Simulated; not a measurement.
Consider the redistribution: `C[CH2][Zn][CH2]C` + `[CH3][In]([Cl])[Cl]` → `C[CH2][Zn][CH3]` + `C[CH2][In]([Cl])[Cl]`.

Gas-phase electronic energies from the program, PBE0-D4/def2-TZVP geometries. CBS: MP2 limit from def2 TZ/QZ plus the TZ coupled-cluster correction, frozen cores. Functionals use def2-TZVPP. HSE06 is defined as in plane-wave codes. Elements past krypton have def2 core potentials. For In outer-core shells are correlated without core-valence functions, which leaves a few kJ/mol of doubt a bond. Scalar relativity is left out up to krypton. One conformer a species, not always the lowest.

```
             level  ΔE (eV)
         revPBE-D4    -0.10
        r2SCANh-D4    -0.10
          HSE06-D4    -0.10
RPA@PBE/def2-TZVPP    -0.08
```

Q: What does CCSD(T)/CBS give? (Estimate.)

A: The calculation gave: -0.11 eV. The listed levels differ from it by 0.01, 0.01, 0.01, 0.03 eV.

Largest T1 diagnostic among the species: 0.013.

Leaving LDA and LC-ωPBE aside and taking each functional with its dispersion term where it has one, the values, not all of them listed here, spread over 0.02 eV, from BLYP-D4 to ωB97X-V. At CCSD(T), def2-SVP lies +0.05 eV from the extrapolated value and def2-TZVPP +0.02 eV.

CCSD(T)/CBS has its own doubt, a few kJ/mol and more with outer-core shells, so smaller differences from it don't rank the levels.

Wall times of runs on species here (7 to 15 atoms): BLYP-D4/def2-TZVPP single point (4 runs), 2.2 to 8.6 s each on 2 to 4 threads, plus one NVIDIA H100 GPU for one of the runs; PBE0-D4/def2-TZVP vibrational analysis (4 runs), 87 s to 2 min each on 2 to 4 threads, plus one NVIDIA H100 GPU for 3 of the runs. They ran on AMD EPYC 7R13 or Arm Neoverse V1. The hosts and some GPUs were shared, so the times are rough. The program was a development build.
